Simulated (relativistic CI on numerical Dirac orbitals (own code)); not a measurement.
No4+ (5f12) in a crystal field

Calculated by Dirac-Coulomb-Breit CI, separate exchange-only KLI orbitals for each configuration, model QED (radiative potential, 1s self-energy scaled to tabulated hydrogen-like ionisation energies), one configuration in a parametric crystal field, unscaled Slater integrals (own radial code). With so little scaling, terms lie 10 to 35 % too far apart, which can change the order of excited levels.

Field parameters in Wybourne normalisation; cubic f-shell fields have B⁴₄ = √(5/14) B⁴₀ and B⁶₄ = −√(7/2) B⁶₀. The field is a parameter set, without covalency.

S is read from ⟨S²⟩ = S(S + 1).

Powder χT (cm³ K mol⁻¹) by Van Vleck's formula, with temperature-independent terms:

| Field | 2 K | 5 K | 10 K | 20 K | 50 K | 100 K | 200 K | 300 K |
| --- | --- | --- | --- | --- | --- | --- | --- | --- |
| D3d, B20 = 340, B40 = 1670, B43 = -3410, B60 = 2420, B63 = -2740, B66 = 2440 cm⁻¹ | 0.787 | 1.11 | 1.6 | 2.49 | 3.9 | 4.86 | 5.66 | 6.02 |
| D4h, B20 = 870, B40 = 5600, B44 = 4510, B60 = -2040, B64 = -810 cm⁻¹ | 0.0694 | 0.173 | 0.347 | 0.694 | 1.73 | 3.19 | 4.64 | 5.32 |
| D4h, B20 = 8490, B40 = -4180, B44 = -290, B60 = 980, B64 = 2470 cm⁻¹ | 0.215 | 0.536 | 1.07 | 2.14 | 4.41 | 5.56 | 6.07 | 6.27 |
| Oh, B40 = 2560, B60 = 1060 cm⁻¹ | 0.105 | 0.263 | 0.527 | 1.05 | 2.62 | 4.71 | 6.11 | 6.47 |
| Oh, B40 = 4350, B60 = 680 cm⁻¹ | 0.0712 | 0.178 | 0.356 | 0.712 | 1.78 | 3.42 | 5.29 | 6.01 |
| Oh, B40 = 6270, B60 = 990 cm⁻¹ | 0.0441 | 0.11 | 0.22 | 0.441 | 1.1 | 2.2 | 4.03 | 5.11 |

**Question.** For Oh, B40 = 6270, B60 = 990 cm⁻¹: what effective moment follows at 300 K?

**Answer.** μ_eff = √(8χT) = 6.39 μB. The LS value g√(J(J + 1)) of the free ion's 3H_6 level is 7.56 μB. The ground level is a non-magnetic singlet, so χT starts at zero and rises through temperature-independent paramagnetism and the filling of excited levels.
